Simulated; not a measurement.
All-electron atom: Os2+ in [Xe] 4f14 5d6.

Calculated with a radial shooting solver on a logarithmic mesh with Libxc functionals: Dirac Kohn-Sham, PBEsol, spin-unpolarised, spherical densities, point nucleus; open shells are shared between the two j in proportion to 2j + 1.

Energy parts (hartree):
total: -17275.8303
kinetic: 19615.0237
electron-nucleus: -43252.9165
Hartree: 6697.4701
exchange-correlation: -335.4075

Orbitals (lengths in bohr, moments of r in powers of bohr; r(max) is where P^2 peaks):
orbital  occ.  eigenvalue (hartree)   r(max)
1s1/2       2             -2710.655  0.01102
2s1/2       2             -472.2673  0.06360
2p1/2       2             -452.1634  0.04711
2p3/2       4             -395.9158  0.05416
3s1/2       2             -110.3694   0.1791
3p1/2       2             -101.3854   0.1674
3p3/2       4             -89.12072   0.1819
3d3/2       4             -74.08348   0.1421
3d5/2       6             -71.42640   0.1461
4s1/2       2             -23.77543   0.4053
4p1/2       2             -20.00862   0.4044
4p3/2       4             -17.12431   0.4345
4d3/2       4             -10.94738   0.4295
4d5/2       6             -10.41319   0.4390
5s1/2       2              -3.98812   0.9144
5p1/2       2              -2.82673   0.9744
4f5/2       6              -2.59339   0.4030
4f7/2       8              -2.49026   0.4078
5p3/2       4              -2.37584    1.057
5d3/2     2.4              -0.86887    1.326
5d5/2     3.6              -0.82666    1.366
6s1/2       0              -0.76365    2.318
6p1/2       0              -0.53611    2.733
6p3/2       0              -0.48794    2.976

The highest occupied level is 5d5/2 at -22.495 eV. Summed over all electrons, <r^2> = 42.56 bohr^2, which gives a Langevin (diamagnetic) susceptibility term of -33.7 x 10^-6 cm^3/mol.

Time and hardware: the calculation behind this took 0.18 s of wall time on one thread (processor not recorded).
